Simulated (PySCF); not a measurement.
This PySCF input asks for the NMR shieldings of SMILES CC(C)[SiH2][C@@](F)(Cl)C[SiH3], C₅H₁₄ClFSi₂; the geometry comes from GFN2-xTB.

```python
import basis_set_exchange as bse
import numpy as np
from pyscf import gto, dft
from pyscf.prop import nmr

atoms = """
C     2.245247   -1.356361    0.395641
C     1.948202    0.133543    0.574998
C     3.193767    0.958303    0.257505
Si    0.487274    0.705307   -0.503501
C    -1.164587   -0.092014    0.109528
F    -1.057851   -1.468017    0.107742
Cl   -1.374030    0.379174    1.830547
C    -2.399523    0.296540   -0.665893
Si   -4.023013   -0.350736    0.114953
H     3.072287   -1.656258    1.038157
H     1.379604   -1.962435    0.649599
H     2.523203   -1.570813   -0.634583
H     1.698964    0.300540    1.628870
H     3.482286    0.830977   -0.783452
H     3.015667    2.016206    0.433095
H     4.028350    0.642445    0.881547
H     0.650614    0.288396   -1.900875
H     0.264489    2.150103   -0.407559
H    -2.421321    1.381933   -0.750990
H    -2.277493   -0.100795   -1.674705
H    -3.817493   -1.715067    0.588408
H    -4.421416    0.534325    1.207829
H    -5.037980   -0.318313   -0.940908
"""
names = dict.fromkeys(["C", "Si", "F", "Cl", "H"], "pcSseg-1")
basis = {el: gto.basis.parse(bse.get_basis(n, elements=[el], fmt="nwchem")) for el, n in names.items()}
mol = gto.M(atom=atoms, basis=basis, charge=0, verbose=0)
mf = dft.RKS(mol, xc="PBE0")
mf.grids.level = 2
mf.grids.alignment = dft.numint.BLKSIZE   # the property module wants whole blocks of grid points
mf.conv_tol = 1e-9
mf.kernel()

calc = nmr.RKS(mf)   # GIAO
C = mf.mo_coeff
Co = C[:, mf.mo_occ > 0]
resp = mf.gen_response(singlet=True, hermi=2)
def vind(x):   # induced exchange potential for any number of trial vectors
    d = np.einsum("pi,xij,qj->xpq", C, 2 * x.reshape(-1, C.shape[1], Co.shape[1]), Co, optimize=True)
    return np.einsum("xpq,pi,qj->xij", resp(d - d.transpose(0, 2, 1)), C, Co, optimize=True).ravel()
mo1, _ = nmr.rhf.solve_mo1(calc, with_cphf=vind)
sigma = calc.kernel(mo1)
for i, s in enumerate(sigma):   # ppm
    print("%2d %-2s %9.2f" % (i, mol.atom_pure_symbol(i), np.trace(s) / 3))
```

Question: What does it print?

Answer: 
```
 0 C     165.91
 1 C     170.78
 2 C     166.40
 3 Si    369.66
 4 C      65.42
 5 F     311.59
 6 Cl    667.38
 7 C     159.34
 8 Si    434.12
 9 H      30.48
10 H      29.84
11 H      30.90
12 H      29.99
13 H      30.88
14 H      30.45
15 H      30.41
16 H      27.68
17 H      27.72
18 H      30.12
19 H      30.00
20 H      27.47
21 H      27.40
22 H      28.01
```

These numbers come from an equivalent density-fitted implementation of the same equations, which agrees with the script to about 0.01 ppm for H and up to a few tenths of a ppm for heavy atoms, so last digits may differ.

Question: Turn these shieldings into chemical shifts. References, each an isolated molecule treated in the same way: 13C (σref 186.93), 29Si (σref 349.16), 1H (σref 31.72) vs TMS; 19F (σref 170.95) vs CFCl3; HCl for 35Cl (σref 949.78).

Answer: Averaging equivalent atoms: C 4: 121.5; C 7: 27.6; C 0: 21.0; C 2: 20.5; C 1: 16.1; Si 3: -20.5; Si 8: -85.0; F 5: -140.6; Cl 6: 282; H 20/21/22: 4.09; H 16: 4.04; H 17: 3.99; H 12: 1.73; H 19: 1.71; H 18: 1.59; H 9/10/11: 1.31; H 13/14/15: 1.14 ppm. Unscaled 19F shifts against computed CFCl3 carry errors that often reach 10 to 50 ppm.

Size and cost of the density-fitted run: 244 basis functions, 2.2 min wall time on 1 thread of an Arm Neoverse N1, shared host; peak memory 1.1 GiB.
